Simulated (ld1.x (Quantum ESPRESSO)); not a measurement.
**Scattering properties, PAW potential for protactinium**

ld1.x (Quantum ESPRESSO) 7.5 input, shortened:

```
&input
   title='Pa', zed=91., rel=1, dft='PBE', iswitch=3,
   config='[Rn] 5f2 6d1 7s2 7p0'
 /
 &inputp
   pseudotype=3, lpaw=.true., tm=.true., lloc=-1, rcloc=3.00,
   nlcc=.true.,
   which_augfun='PSQ', rmatch_augfun_nc=.true.
 /
8
6S  1  0   2.00   0.00  1.90  2.20  0.0
7S  2  0   2.00   0.00  1.90  2.20  0.0
6P  2  1   6.00   0.00  3.00  3.95  0.0
7P  3  1   0.00   0.00  3.00  3.95  0.0
6D  3  2   1.00   0.00  2.75  3.00  0.0
6D  3  2   0.00   4.15  2.75  3.00  0.0
5F  4  3   2.00   0.00  1.10  1.30  0.0
5F  4  3   0.00   0.65  1.10  1.30  0.0
 &test
   configts(1)='5f2 6s2 6p6 6d1 7s2 7p0'
 /
```

The phase is arctan(r·u′/u) with u = r·R(r), unwrapped; energies in Ry, scanned from -5 to 5 Ry. A pole is an energy at which the radial function vanishes at the test radius. The pseudo phase is shifted by a multiple of π to meet the all-electron one at the reference energy, and phase errors are pseudo minus all-electron; the curves can meet again beyond the range given. Levels narrower than the energy grid can be missing from the lists of poles.

Task: For each channel, where are the poles, and over which energies does the pseudopotential scatter like the atom?

Result:

| channel | radius (bohr) | reference energy (Ry) | poles, all-electron | poles, pseudo | unbroken range about the reference energy with phases within 0.05 rad | phase error 1 Ry above the reference energy (rad) |
| --- | --- | --- | --- | --- | --- | --- |
| s | 4.30 | -0.31 | 0.34, 3.75 | 0.34, 3.75 | the whole range | -0.000 |
| p | 4.30 | -0.09 | -1.63, 1.18, 4.93 | -1.63, -0.73, 0.93 | -0.5 to 0.1 | -0.059 |
| d | 4.30 | -0.17 | 0.07, 2.60 | 0.07, 2.56 | below 0.9 | -0.031 |
| f | 4.30 | -0.17 | -0.15, 1.79, 4.83 | -0.15, 1.79, 4.91 | below 3.0 | +0.000 |

The ghost test of this file was not conclusive. Its overlap operator is not positive definite in a basis up to 400 Ry (lowest eigenvalue s -0.03, p -0.83), so the file is unfit for use: the generalised eigenproblem breaks down once the basis is large enough, and its test numbers describe a broken file.

Phases in the p channel:

| E (Ry) | all-electron | pseudo |
| --- | --- | --- |
| -5.00 | 1.463 | 4.605 |
| -4.48 | 1.456 | 4.599 |
| -3.96 | 1.448 | 4.591 |
| -3.44 | 1.437 | 4.581 |
| -2.92 | 1.424 | 4.569 |
| -2.40 | 1.404 | 4.551 |
| -1.88 | 1.361 | 4.513 |
| -1.36 | -1.771 | 1.389 |
| -0.84 | -1.859 | 1.412 |
| -0.32 | -2.101 | -2.121 |
| 0.20 | -3.864 | -3.943 |
| 0.72 | -4.579 | -4.640 |
| 1.24 | -4.724 | -4.785 |
| 1.76 | -4.819 | -4.900 |
| 2.28 | -4.969 | -5.118 |
| 2.80 | -5.921 | -6.195 |
| 3.32 | -7.557 | -7.422 |
| 3.84 | -7.740 | -7.649 |
| 4.36 | -7.808 | -7.733 |
| 4.88 | -7.851 | -7.779 |

Timing: the calculation behind this took 2.9 s of wall time on one thread (processor not recorded).
